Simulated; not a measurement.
Geometry optimisation, RKS PBE-D4/def2-SVP.

Input file:

```yaml
crystal:
  periodic: [false, false, false]
  atoms:
    - { symbol: B, position_ang: [-1.6433, -0.6651, 1.3338] }
    - { symbol: C, position_ang: [-0.2632, -0.2148, 0.7558] }
    - { symbol: F, position_ang: [0.2009, 0.8186, 1.5269] }
    - { symbol: "N", position_ang: [-0.297, 0.2372, -0.6397] }
    - { symbol: Ge, position_ang: [1.3339, 0.6399, -1.3101] }
    - { symbol: H, position_ang: [-2.6542, -0.5299, 0.6383] }
    - { symbol: H, position_ang: [-1.7704, -0.9997, 2.4389] }
    - { symbol: H, position_ang: [0.4521, -1.0769, 0.8301] }
    - { symbol: H, position_ang: [-0.6996, -0.5652, -1.1694] }
    - { symbol: H, position_ang: [1.9133, 1.8537, -0.485] }
    - { symbol: H, position_ang: [2.2585, -0.577, -1.1084] }
    - { symbol: H, position_ang: [1.2458, 1.0242, -2.7772] }
basis:
  gaussian: { orbitals: def2-SVP }
hamiltonian:
  xc: pbe
  dispersion: d4
relax:
  f_tol: 0.02
  max_steps: 50
```

Command:

```bash
$ dft run input.yaml --threads 2 --pin off --max-ram 3072MiB --backend cpu --events-out ev --progress --plain --runs-dir out
```

Where does it end, and by what steps?

The run ended unconverged. After 49 steps the energy has fallen by 2.767 eV; F3 moved furthest, 2.93 Å. Parted: B1–H7 (1.16 → 2.17 Å), C2–F3 (1.37 → 2.51 Å). Joined: B1–F3 (2.37 → 1.34 Å), C2–H7 (2.39 → 1.13 Å).

```json
{"step": "0", "energy less start (eV)": "0.0000", "largest force component (eV/Å)": "1.570", "accepted": "yes"}
{"step": "2", "energy less start (eV)": "-0.3033", "largest force component (eV/Å)": "0.763", "accepted": "yes"}
{"step": "4", "energy less start (eV)": "-0.3863", "largest force component (eV/Å)": "0.912", "accepted": "yes"}
{"step": "6", "energy less start (eV)": "-0.5558", "largest force component (eV/Å)": "0.703", "accepted": "yes"}
{"step": "8", "energy less start (eV)": "-0.6792", "largest force component (eV/Å)": "0.715", "accepted": "yes"}
{"step": "10", "energy less start (eV)": "-0.7911", "largest force component (eV/Å)": "0.661", "accepted": "yes"}
{"step": "12", "energy less start (eV)": "-1.0651", "largest force component (eV/Å)": "2.358", "accepted": "yes"}
{"step": "14", "energy less start (eV)": "-1.5895", "largest force component (eV/Å)": "1.080", "accepted": "yes"}
{"step": "16", "energy less start (eV)": "-1.7329", "largest force component (eV/Å)": "0.709", "accepted": "yes"}
{"step": "18", "energy less start (eV)": "-1.8147", "largest force component (eV/Å)": "0.186", "accepted": "yes"}
{"step": "20", "energy less start (eV)": "-1.9041", "largest force component (eV/Å)": "0.468", "accepted": "yes"}
{"step": "22", "energy less start (eV)": "-2.0410", "largest force component (eV/Å)": "0.505", "accepted": "yes"}
{"step": "24", "energy less start (eV)": "-2.1193", "largest force component (eV/Å)": "0.381", "accepted": "yes"}
{"step": "26", "energy less start (eV)": "-2.1488", "largest force component (eV/Å)": "0.215", "accepted": "yes"}
{"step": "28", "energy less start (eV)": "-2.1743", "largest force component (eV/Å)": "0.425", "accepted": "yes"}
{"step": "30", "energy less start (eV)": "-2.3532", "largest force component (eV/Å)": "0.873", "accepted": "yes"}
{"step": "32", "energy less start (eV)": "-2.5972", "largest force component (eV/Å)": "0.500", "accepted": "yes"}
{"step": "34", "energy less start (eV)": "-2.6916", "largest force component (eV/Å)": "0.606", "accepted": "yes"}
{"step": "36", "energy less start (eV)": "-2.7175", "largest force component (eV/Å)": "0.495", "accepted": "yes"}
{"step": "38", "energy less start (eV)": "-2.7451", "largest force component (eV/Å)": "0.301", "accepted": "yes"}
{"step": "40", "energy less start (eV)": "-2.7600", "largest force component (eV/Å)": "0.123", "accepted": "yes"}
{"step": "42", "energy less start (eV)": "-2.7615", "largest force component (eV/Å)": "0.168", "accepted": "no"}
{"step": "44", "energy less start (eV)": "-2.7653", "largest force component (eV/Å)": "0.048", "accepted": "yes"}
{"step": "46", "energy less start (eV)": "-2.7665", "largest force component (eV/Å)": "0.048", "accepted": "yes"}
{"step": "48", "energy less start (eV)": "-2.7672", "largest force component (eV/Å)": "0.043", "accepted": "yes"}
{"step": "49", "energy less start (eV)": "-2.7672", "largest force component (eV/Å)": "0.039", "accepted": "yes"}
```

```xyz
12
Properties=species:S:1:pos:R:3
B -1.558 -0.132 1.585
C -0.338 -0.465 0.655
F -1.865 -0.972 2.577
N 0.024 0.591 -0.279
Ge 1.435 0.344 -1.456
H -2.277 0.849 1.450
H -0.579 -1.464 0.186
H 0.525 -0.702 1.325
H -0.795 1.030 -0.710
H 1.506 1.615 -2.340
H 2.718 0.178 -0.601
H 1.282 -0.926 -2.359
```

Run time: 87 s on 2 threads of AMD EPYC 9R14 (Zen 4), with other jobs on the host, peak memory 0.2 GiB.
